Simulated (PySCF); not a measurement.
**Calculated properties of `C[C](=O)[Ru+]1234(<-[C-]#[O+])(<-[C-]#[O+])<-[cH]5[cH]->1[cH]->2[cH-]->3[cH]->45` (RuCp(CO)2(COMe))**

Species: RuCp(CO)2(COMe), C₉H₈O₃Ru (singlet state).
Structure used (PBE0-D3(BJ)/def2-SVP), in Å, numbered top down from 1:
```
atom  x, y, z in Å
Ru1    0.312    0.370   -0.107
C2    -0.660    0.544    1.939
C3     0.467    1.436    1.920
C4     1.631    0.657    1.733
C5     1.239   -0.723    1.645
C6    -0.171   -0.782    1.804
H7    -1.699    0.830    2.089
H8     0.427    2.519    2.022
H9     2.651    1.034    1.672
H10    1.901   -1.577    1.513
H11   -0.772   -1.689    1.766
C12    1.618    0.330   -1.425
O13    2.442    0.318   -2.223
C14   -0.654    1.640   -1.049
O15   -1.234    2.474   -1.586
C16   -0.526   -1.230   -1.133
C17   -1.554   -1.001   -2.218
O18   -0.186   -2.346   -0.833
H19   -1.876   -1.963   -2.643
H20   -2.419   -0.461   -1.806
H21   -1.124   -0.366   -3.008
```

From PBE0-D3(BJ)/def2-SVP geometry optimisation, gas phase, def2 core potentials past Kr (PySCF):

```yaml
Point_group: C1
Rotational_constants_A_B_C: 0.880, 0.683, 0.632 GHz
```

PBE0/def2-SVPD ground state and vertical TDDFT (core frozen in the response) (PySCF):

```yaml
Dipole_moment: 3.10 D
HOMO_energy: -6.18 eV
LUMO_energy: -1.02 eV
HOMO–LUMO_gap: 5.16 eV
Lowest_singlet_excitation: 3.83 eV (323 nm, f = 0.001)
Strongest_line_among_the_10_lowest_singlet_transitions: S4 at 4.64 eV (267 nm, f = 0.053)
Lowest_triplet_excitation_Tamm–Dancoff: 3.49 eV
Static_isotropic_polarisability: 142.2 au
```

From B3LYP/pcSseg-1 (def2-TZVP on Ru) ground state and GIAO shieldings (PySCF):

```yaml
13C_chemical_shifts_computed_TMS_as_zero_by_class: 250.5 (C16), 225.3 (C12/C14), 95.4 (C2/C3/C4/C5/C6), 52.7 (C17) ppm
1H_chemical_shifts_computed_TMS_as_zero_by_class: 5.02 (H7/H8/H9/H10/H11), 2.48 (H19/H20/H21) ppm
```

Monoisotopic mass (most abundant isotopes): 265.9517 u.

With B = h/(8π²I), that is 505.379 GHz u Å² over I, the principal moments of inertia are 574.2, 739.5 and 800.0 u Å² (most abundant isotopes); the inertial defect Ic − Ia − Ib is -513.7 u Å² (zero for a rigid planar frame, negative otherwise). A dipole of 3.10 D is allowed in C1, and pure rotational transitions are dipole-allowed. The largest Löwdin shares of the HOMO are 0.34 on O18, 0.14 on Ru1, 0.13 on C16 and 0.08 on C17. No computed singlet falls in the visible range (750 to 380 nm, 1.65 to 3.26 eV); S1 lies 0.57 eV above its blue end. The 10 singlets span 3.83 to 5.14 eV, and their oscillator strengths add up to 0.12. The dipole equals about 10.4 × 10⁻³⁰ C·m (1 D = 3.33564 × 10⁻³⁰ C·m).

Geometry: PBE0-D3(BJ)/def2-SVP; no solvent or vibrations. Atoms past krypton carry effective core potentials; spin–orbit coupling is left out. Atoms bound to Ru lack the heavy atom's spin–orbit term in their shielding, so their NMR values are less reliable. NMR classes are plain means over equivalent atoms (diastereotopic ones count apart unless rotation or inversion swaps them), as if these changed places fast; in this geometry the members of some classes differ.

For the TDDFT job (PBE0/def2-SVPD), time: 92 s wall, 3.4 min CPU (grids of density and orbitals included); peak memory 2.4 GiB. Hardware: 2 threads of an Intel Xeon 6975P-C, shared host with 192 logical CPUs at a one-minute load of 88.
